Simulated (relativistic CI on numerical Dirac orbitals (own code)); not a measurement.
## Slater and spin-orbit integrals, Cm LXXVI

Computed by Dirac-Coulomb-Breit CI, KLI orbitals optimised for each configuration, model QED, unscaled Slater integrals (own radial code, finite nucleus).

Slater integrals F^k, G^k are unscaled and averaged over j, outside the closed core [Ne]; ζ comes from projecting the Hamiltonian with its Breit term on Σ l·s of the shell.

- 3s2 3p6 3d3: F^2(3d,3d) = 840690, F^4(3d,3d) = 543540, ζ(3d) = 811090 cm⁻¹; <r>(3d) = 0.1217, <r^2>(3d) = 0.01713 (bohr units).
- 3s2 3p5 3d4: ζ(3p) = 6.6042e+06, F^2(3d,3d) = 839990, F^4(3d,3d) = 543070, F^2(3p,3d) = 727190, G^1(3p,3d) = 767880, G^3(3p,3d) = 513000, ζ(3d) = 806790 cm⁻¹; <r>(3p) = 0.134, <r^2>(3p) = 0.02098, <r>(3d) = 0.1218, <r^2>(3d) = 0.01716 (bohr units).
- 3s 3p6 3d4: F^2(3d,3d) = 839840, F^4(3d,3d) = 542970, G^2(3s,3d) = 624640, ζ(3d) = 809740 cm⁻¹; <r>(3s) = 0.132, <r^2>(3s) = 0.02007, <r>(3d) = 0.1218, <r^2>(3d) = 0.01716 (bohr units).

Q: Give the Racah parameters of the d shell in 3s2 3p6 3d3.

A: B = F²/49 − 5F⁴/441 = 10994 cm⁻¹ and C = 35F⁴/441 = 43138 cm⁻¹.

Averages of the first 10 configurations, taken without configuration mixing, which lowers the lowest level and can move excited configurations by several eV; other configurations of the list can lie among them:

| Configuration | Parity | States | Average energy above the lowest level (eV) |
| --- | --- | --- | --- |
| 3s2 3p6 3d3 | even | 120 | 458.1 |
| 3s2 3p5 3d4 | odd | 1260 | 1443.1 |
| 3s 3p6 3d4 | even | 420 | 2610.1 |
| 3s2 3p6 3d2 4s | even | 90 | 4016.2 |
| 3s2 3p6 3d2 4p | odd | 270 | 4466.7 |
| 3s2 3p6 3d2 4d | even | 450 | 4861.5 |
| 3s2 3p5 3d3 4s | odd | 1440 | 4987.7 |
| 3s2 3p6 3d2 4f | odd | 630 | 5084.6 |
| 3s2 3p5 3d3 4p | even | 4320 | 5438.7 |
| 3s2 3p6 3d 4s 4p | odd | 120 | 8069.3 |

Timing: the run behind this took 2.1 s (wall time) on one thread of Arm Neoverse N1. The host was shared, so the time is rough.
